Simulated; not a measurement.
Si2+, configuration [Ne] 3s2 (the NIST ground configuration). All-electron calculation, non-relativistic Kohn-Sham, exchange-only LDA, spin-polarised, spherical densities, point nucleus. Program: a radial shooting solver on a logarithmic mesh with Libxc functionals.

Normalised radial functions P(r) = r R(r), r in bohr:

```
   r/bohr * 1s, o 2s, + 3s (the largest magnitude, 2.69, reaches the edge; | marks zero, & curves that meet)
 0.008237                             |+o    *
  0.01181                             |+ o      *
  0.01692                             |+  o         *
  0.02406                             |+   o           *
  0.03449                             | +   o               *
  0.04943                             | +   o                  *
  0.07029                             | +   o                    *
   0.1007                             |+   o                    *
   0.1444                             +o                  *
   0.2053                        o  + |            *
   0.2943                   o      +  |     *
   0.4218               o         +   | *
   0.5998                 o         + *
   0.8597                     o       * +
    1.232                          o  *     +
    1.752                            o*       +
    2.511                             &     +
      3.6                             & +
    5.119                             &
```

1s: eigenvalue -1793.2 eV, 0 radial nodes, <r> = 0.112 bohr, 90 % of the charge inside 0.200 bohr. 2s: eigenvalue -157.42 eV, 1 radial node at r = 0.153 bohr, <r> = 0.572 bohr, 90 % of the charge inside 0.902 bohr. 3s: eigenvalue -27.315 eV, 2 radial nodes at r = 0.150, 0.720 bohr, <r> = 1.97 bohr, 90 % of the charge inside 2.94 bohr.

Timing: the run behind this needed 0.11 s of wall time on one thread (processor not recorded).
